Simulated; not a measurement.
Input (PBE0/def2-TZVPD):

Input:
```yaml
crystal:
  periodic: [false, false, false]
  atoms:
    - {symbol: Si, position_ang: [-0.26309224, -0.33452647, 0.36030131]}
    - {symbol: H, position_ang: [-1.07592726, -1.32984891, -0.45101478]}
    - {symbol: F, position_ang: [0.52880206, 0.66813551, -0.51035595]}
basis:
  gaussian:
    orbitals: def2-TZVPD
hamiltonian:
  xc: {name: PBE0}
total_charge: 1
magnetization: {spin_polarized: true, initial_magnetization: 1}
output: {forces: true}
```

End of the output:

```
integrals: 0.02 GiB planned
544 factors; their error is unknown
mean field: 0.26 GiB planned
mean field evaluation 1: about -10584.3151 eV, gradient 6.6e1 eV
mean field evaluation 2: about -10463.1673 eV, gradient 1.7e2 eV
mean field evaluation 4: about -10596.6824 eV, gradient 2.5e0 eV
mean field evaluation 8: about -10596.7174 eV, gradient 6.7e-2 eV
mean field evaluation 16: about -10596.7174 eV, gradient 1.6e-5 eV
mean field -10596.71741407 eV, -389.4221822539 hartree, gradient 1.6e-5 eV, S^2 0.755984; 0 other end points of the search recorded, 0 dependent functions left out
the calculation of the forces begins
reference -10596.71743976 eV, -389.4221831981 hartree; 12, 11 occupied and 80, 81 virtual orbitals, 544 factors
Total energy: -10596.71743976 eV, -389.4221831981 hartree
Atom 0 at    -0.263092    -0.334526     0.360301 Å, force     0.123745     0.157577    -0.181191 eV/Å
Atom 1 at    -1.075927    -1.329849    -0.451015 Å, force     0.006402     0.007528     0.022037 eV/Å
Atom 2 at     0.528802     0.668136    -0.510356 Å, force    -0.130147    -0.165105     0.159154 eV/Å
Dipole moment:    -0.418118    -0.527849     0.381456 e Å
```
